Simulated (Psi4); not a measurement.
H6Al2O4, singlet, at the geometry of the source list.

The Psi4 input:
```
memory 2 GB

molecule {
0 1
  Al    1.26630000   -0.06190000   -0.02220000
  Al   -1.27150000    0.06080000    0.02700000
  H    -0.05730000    1.22750000    0.02390000
  O     2.01580000   -0.00290000    1.43080000
  H     2.37770000    0.03930000    2.30090000
  O     1.95360000    0.01740000   -1.50510000
  H     2.25900000    0.03590000   -2.39800000
  H     0.05300000   -1.22380000   -0.00660000
  O    -1.97770000   -0.03540000    1.49980000
  H    -2.26760000   -0.07650000    2.39730000
  O    -2.01000000    0.01600000   -1.43230000
  H    -2.34130000    0.00360000   -2.31550000
}

set basis sto-3g

energy('ccsd(t)')
print_variables()
```

**Question.** What is the computed MP2 correlation energy (Psi4 with CCSD(T)/STO-3G)?

**Answer.** -0.1824 Eh

**Question.** Predict the total energy from CCSD(T)/STO-3G.

**Answer.** -777.1143 Eh

**Question.** What is the computed number of basis functions (CCSD(T)/STO-3G)?

**Answer.** 44

**Question.** Roughly what does it cost on one core?

**Answer.** roughly 14 core-seconds.
